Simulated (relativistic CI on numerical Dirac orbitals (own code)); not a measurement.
**Energy levels of Po**

Calculated at this level of theory: Dirac-Coulomb-Breit CI, separate exchange-only KLI orbitals for each configuration, model QED (radiative potential, 1s self-energy scaled to tabulated hydrogen-like ionisation energies), valence Slater integrals scaled by 0.85, P86 correlation estimate, and configurations built on the next ion tied to the tabulated ionisation energy (semi-empirical) (own radial code, finite nucleus).

Configurations in the expansion (outside the closed core [Xe] 4f14 5d10): 6s2 6p4, 6s2 6p3 7s, 6s2 6p3 6d, 6s2 6p3 7p, 6s2 6p3 7d, 6s2 6p3 8s, 6s2 6p3 6f, 6s2 6p3 7f, 6s 6p5, 6s2 6p3 8p, 6s2 6p2 6d2, 6s2 6p3 5f, 6s2 6p3 8d, 6s2 6p3 5g, 6s2 6p3 8f. Levels of other configurations are missing.

The lowest level is 6s2 6p4 3P_2, with 80 % of that term; Hund's rules for 6s2 6p4 give 3P with J = 2, in agreement.

| No. | Configuration | Term | J | E (cm⁻¹) | % | jj configuration (%) |
| --- | --- | --- | --- | --- | --- | --- |
| 1 | 6s2 6p4 | 3P | 2 | 0.0 | 80 | 6p3/2^2 (97) |
| 2 | 6s2 6p4 | 3P | 0 | 7612.9 | 56 | 6p3/2^2 (93) |
| 3 | 6s2 6p4 | 3P | 1 | 17168.4 | 99 | 6p1/2 6p3/2^3 (99) |
| 4 | 6s2 6p4 | 1D | 2 | 22773.4 | 80 | 6p1/2 6p3/2^3 (97) |
| 5 | 6p3(4S°) 7s | 5S° | 2 | 38633.4 | 56 | 6p3/2 7s (88) |
| 6 | 6p3(4S°) 7s | 3S° | 1 | 40794.8 | 46 | 6p3/2 7s (90) |
| 7 | 6s2 6p4 | 1S | 0 | 45904.6 | 55 | 6p3/2^4 (93) |
| 8 | 6p3(4S°) 7p | 5P | 1 | 48277.1 | 37 | 6p3/2 7p1/2 (87) |
| 9 | 6p3(4S°) 7p | 5P | 2 | 48384.7 | 40 | 6p3/2 7p1/2 (82) |
| 10 | 6p3(4S°) 7p | 5P | 3 | 49442.5 | 54 | 6p3/2 7p3/2 (89) |
| 11 | 6p3(4S°) 7p | 3P | 1 | 49730.9 | 45 | 6p3/2 7p3/2 (87) |
| 12 | 6p3(4S°) 7p | 3P | 2 | 50318.9 | 53 | 6p3/2 7p3/2 (82) |
| 13 | 6p3(4S°) 7p | 3P | 0 | 51236.4 | 79 | 6p3/2 7p3/2 (85) |
| 14 | 6p3(4S°) 6d | 3D° | 2 | 51555.0 | 34 | 6p3/2 6d3/2 (87) |
| 15 | 6p3(4S°) 6d | 5D° | 3 | 51714.2 | 51 | 6p3/2 6d3/2 (54) |
| 16 | 6p3(4S°) 6d | 5D° | 4 | 51784.6 | 55 | 6p3/2 6d5/2 (88) |
| 17 | 6p3(4S°) 6d | 5D° | 1 | 52087.8 | 52 | 6p3/2 6d3/2 (84) |
| 18 | 6p3(4S°) 6d | 5D° | 0 | 52324.5 | 57 | 6p3/2 6d3/2 (87) |
| 19 | 6p3(4S°) 6d | 3D° | 2 | 52485.1 | 38 | 6p3/2 6d5/2 (88) |
| 20 | 6p3(4S°) 6d | 3D° | 1 | 53648.0 | 45 | 6p3/2 6d5/2 (67) |
| 21 | 6p3(4S°) 6d | 3D° | 3 | 54019.3 | 52 | 6p3/2 6d5/2 (51) |
| 22 | 6p3(4S°) 8s | 5S° | 2 | 54889.1 | 49 | 6p3/2 8s (80) |
| 23 | 6p3(4S°) 8s | 3S° | 1 | 55840.8 | 39 | 6p3/2 8s (67) |
| 24 | 6p3(2D°) 7s | 3D° | 2 | 56181.2 | 37 | 6p1/2 6p3/2^2 7s (79) |
| 25 | 6p3(2D°) 7s | 3D° | 1 | 57570.7 | 43 | 6p1/2 6p3/2^2 7s (77) |
| 26 | 6p3(4S°) 8p | 5P | 1 | 58252.8 | 37 | 6p3/2 8p1/2 (87) |
| 27 | 6p3(4S°) 8p | 5P | 2 | 58299.3 | 42 | 6p3/2 8p1/2 (81) |
| 28 | 6p3(4S°) 8p | 5P | 3 | 58643.6 | 54 | 6p3/2 8p3/2 (89) |
| 29 | 6p3(4S°) 8p | 3P | 1 | 58724.5 | 46 | 6p3/2 8p3/2 (87) |
| 30 | 6p3(4S°) 7d | 3D° | 2 | 59005.9 | 37 | 6p3/2 7d3/2 (82) |

Energies count from the lowest computed level; ° marks odd parity. Percentages are summed over parent terms; the parents shown are those of the largest component, closed shells are left out there. Filled j subshells are mostly left out of the jj labels.

The mean weight of the leading LS term, summed over parents, in these 30 levels is 52 %, and that of the leading jj configuration (from the same eigenvectors) 83 %, so jj coupling describes them better and the LS labels are nominal.

Configurations that consist of the next ion and one excited electron were tied to the tabulated ionisation energy; Rydberg ones are usually within 1,000 to 3,000 cm⁻¹ and the lowest ones within about 6,000 (9,000 in d shells), while levels on excited terms of the next ion carry the error of that term, and the other configurations can be misplaced by 10,000 cm⁻¹ or more. Rates follow the energies as ν³ (E1, M1) or ν⁵ (E2), so rates, branching and lifetimes can be off by large factors. The fine structure of a lone outer electron comes out too small, for d and f at times inverted, and misplaced configurations move strength between like terms. 4 of the 5 excited levels that our extract of the measured tables holds in this range could be paired (the sources list more); they are missed by 494 cm⁻¹ on average and 1094 at most, and levels without a partner can miss by more. Some levels of the ground configuration have no partner and can miss by 10 % or more.

LS names give the leading component of a level, which can be under half, so a name can repeat, a term be missing and a line seem to break the LS rules.

Cost: the calculation behind this took 4 s (wall time) on one thread (processor not recorded).
